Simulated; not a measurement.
Species: Rg. Configuration: [Rn] 5f14 6d10 7s1 (a chosen configuration; the ground configuration is not known). All-electron calculation, Dirac Kohn-Sham, PBE, spin-unpolarised, spherical densities, point nucleus. Program: a radial shooting solver on a logarithmic mesh with Libxc functionals.

Normalised radial functions P(r) = r R(r) (large component), r in bohr:

```
   r/bohr * 5f5/2 (the largest magnitude, 1.28, reaches the edge; | marks zero)
 0.001338                             *
 0.001829                             *
 0.002498                             *
 0.003413                             *
 0.004662                             *
  0.00637                             *
 0.008702                             *
  0.01189                             *
  0.01624                             *
  0.02219                             *
  0.03031                             |*
  0.04141                             |*
  0.05657                             |  *
  0.07729                             |     *
   0.1056                             |          *
   0.1442                             |              *
   0.1971                             |              *
   0.2692                             |     *
   0.3678                   *         |
   0.5025    *                        |
   0.6865  *                          |
   0.9378          *                  |
    1.281                    *        |
     1.75                          *  |
    2.391                            *|
    3.267                             *
    4.463                             *
    6.097                             *
    8.329                             *
```

5f5/2: eigenvalue -65.369 eV, 1 radial node at r = 0.303 bohr, <r> = 0.724 bohr, 90 % of the charge inside 1.09 bohr.

The calculation behind this took 0.25 s of wall time on one thread (processor not recorded).
